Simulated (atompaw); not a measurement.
Building the PAW (atompaw) potential for technetium (PBE, scalar-relativistic).

```json
{
  "Element": "Tc",
  "Generator": "atompaw 4.2.0.5",
  "Type": "PAW",
  "Functional": "PBE",
  "Relativity": "scalar-relativistic",
  "Frozen core": "[Ar] 3d10 4s2",
  "Valence charge": "13",
  "Reference configuration": "4p6 4d5.5 5s1.5 5p0",
  "Partial waves": "5s (bound): rc 2.40 bohr; 5s channel at 0.85 Ry: rc 2.40 bohr; 4p (bound): rc 1.65 bohr; 5p (bound, empty): rc 2.25 bohr; 4d (bound): rc 1.55 bohr; 4d channel at 0.4 Ry: rc 1.55 bohr",
  "Local potential": "bessel scheme, radius 1.90 bohr",
  "Core correction": "smooth core density matched at 2.00 bohr",
  "Augmentation charge": "sinc compensation charge, radius 2.25 bohr; PAW radius 2.40 bohr; waves and projectors: custom rrkj gramschmidtortho"
}
```

Problem. Estimate the cutoffs (Ry, on a coarse ladder) from which the occupation-weighted sum of valence levels, in a spherical-Bessel basis at the reference potential, stays within 10 and 1 mRy of its value at 400 Ry.

Solution. 45 Ry and 70 Ry.

Problem. Does the potential have ghost states?

Solution. No extra level below or beside the all-electron valence levels (s, p, d, f tested).

Problem. Is the overlap operator S = 1 + Σ q|β⟩⟨β| positive definite (Bessel basis up to 400 Ry)?

Solution. Yes: its lowest eigenvalue is 0.05 (p channel).

Problem. Which valence shell sets the plane-wave cutoff?

Solution. 4d: its level needs 45 Ry to come within 1 mRy, against 30 Ry for 4p.

Time and hardware: the atompaw run behind this took 5.4 s (wall time) on one thread (processor not recorded).
